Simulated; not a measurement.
Trial structure: SnCl3(CH3), start shape: seesaw, trans C/Cl.

```xyz
8

Sn    -0.1471    -0.2549    -0.8923
C     -0.1471    -0.2549     1.2081
H     -1.1746    -0.2549     1.5719
H      0.3666    -1.1447     1.5719
H      0.3666     0.6350     1.5719
Cl    -0.1471    -0.2549    -3.2467
Cl     2.2072    -0.2549    -0.8923
Cl    -1.3243     1.7841    -0.8923
```
Charge 0, spin multiplicity 1.

The numbers are results of B3LYP (VWN5)-D3(BJ)/def2-TZVP with def2 ECPs, restricted, not measurements.

After 10 energy evaluations the energy has fallen by 34.0 kcal/mol and the intended bonds are there, in a shape that is tetrahedral. The end point (C3v): minimum.

Final geometry:
Bonds (Å): Sn1–C2 2.134, Sn1–Cl6 2.332, Sn1–Cl7 2.332, Sn1–Cl8 2.332, C2–H3 1.088, C2–H4 1.088, C2–H5 1.088; angles (°): C2–Sn1–Cl6 111.9, C2–Sn1–Cl7 112.0, C2–Sn1–Cl8 112.0, Cl6–Sn1–Cl7 106.9, Cl6–Sn1–Cl8 106.9, Cl7–Sn1–Cl8 106.9, Sn1–C2–H3 108.1, Sn1–C2–H4 108.1, Sn1–C2–H5 108.2, H3–C2–H4 110.8, H3–C2–H5 110.8, H4–C2–H5 110.7.

Bonds are judged by distance (1.2 times the sum of covalent radii, 1.32 for bridging hydrogen, 1.5 where pieces are held stiffly; atoms across a flat four-ring of two O, N, S or halogen bridges, and doubly bridged s-block atoms, are not joined).
